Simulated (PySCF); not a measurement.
## [Gd(C4H4)2]− at several levels of theory

Computed with PySCF 2.14.0 (density fitting, no spin-orbit coupling) at the geometry relaxed with PBE0:

```xyz
17
[Gd(C4H4)2]− (singlet in the valence; each metal's 4f electrons, 7 of them, lie in its core potential, out of spins and levels)
Gd    0.2721   -0.6731   -0.0031
C     0.9405    0.2696    2.3264
C    -0.2451    0.9817    1.9385
C    -1.0455   -0.2153    2.1084
C     0.1664   -0.9612    2.5105
H     1.9898    0.5451    2.4741
H    -0.4487    1.9913    1.5708
H    -2.1135   -0.3851    2.2630
H     0.2968   -1.7982    3.2030
C     1.0122   -0.1324   -2.4043
C    -0.2196   -0.9234   -2.4933
C    -0.9793    0.2390   -2.0403
C     0.2417    1.0117   -1.9563
H     2.0234   -0.2631   -2.7986
H    -0.4896   -1.8151   -3.0658
H    -2.0416    0.4722   -1.9427
H     0.4803    2.0445   -1.6905
```

```json
{"level": "PBE0", "basis": "Gd lcecp-1-SVP with ECP53, C def2-SVP, H def2-SVP", "state": "singlet", "HOMO (eV)": "-0.03", "gap (eV)": "2.54", "charge on Gd1 (e)": "0.57", "population of f-type functions on Gd1 (polarisation alone where 4f lies in the core)": "0.04", "dipole about the centre of mass (D)": "4.09", "largest force component (eV/Å)": "0.01"}
{"level": "CAM-B3LYP", "basis": "the same", "state": "singlet", "HOMO (eV)": "-1.15", "gap (eV)": "4.30", "charge on Gd1 (e)": "0.47", "population of f-type functions on Gd1 (polarisation alone where 4f lies in the core)": "0.05", "dipole about the centre of mass (D)": "4.03", "largest force component (eV/Å)": "0.11"}
{"level": "PBE0", "basis": "Gd lcecp-1-TZVP with ECP53, C def2-TZVP, H def2-TZVP", "state": "singlet", "HOMO (eV)": "-0.14", "gap (eV)": "2.53", "charge on Gd1 (e)": "1.03", "population of f-type functions on Gd1 (polarisation alone where 4f lies in the core)": "0.05", "dipole about the centre of mass (D)": "4.32", "largest force component (eV/Å)": "0.34"}
```

In the lcecp rows the 4f levels are missing from HOMO and gap, and the state counts the valence alone.

Charges are Mulliken's, which hang on the basis. The relaxation used the grid (50, 194), these runs (75, 302) or, all-electron (x2c bases, spin-free X2C Hamiltonian), (99, 590).

**Question.** A further run in the first row's basis gives HOMO (eV) 0.92, gap (eV) 1.20, charge on Gd1 (e) 0.45, population of f-type functions on Gd1 (polarisation alone where 4f lies in the core) 0.04, dipole about the centre of mass (D) 4.02, largest force component (eV/Å) 0.44. Which level was it?
A. BLYP
B. TPSS
C. r2SCAN

**Answer.** B. The others give HOMO 0.75 eV (r2SCAN); 1.10 eV (BLYP).

In the first row's basis the gap widens with exact exchange: 0.9 to 1.5 eV for BLYP, TPSS, r2SCAN (none); 2.5 eV for PBE0 (a fixed share); 4.3 eV for CAM-B3LYP (rising or full at long range).

No frequency check is given that shows the relaxed geometry to be a minimum, and it was reached by following one of several unstable modes of a saddle point. An lcecp potential fixes the number of 4f electrons, so in runs with it no electron can move into or out of that shell.

Small gap, closed shell not tested for a spin-broken solution: BLYP.

The highest filled level of some runs lies above zero, as often for anions with such functionals and bases.

Run times: 6 timed runs behind this (inputs of 17 atoms) took 15 s to 2.8 min of wall time each (median 46 s), on 4 threads of Arm Neoverse V1. The hosts were shared with other jobs, which can slow a run.
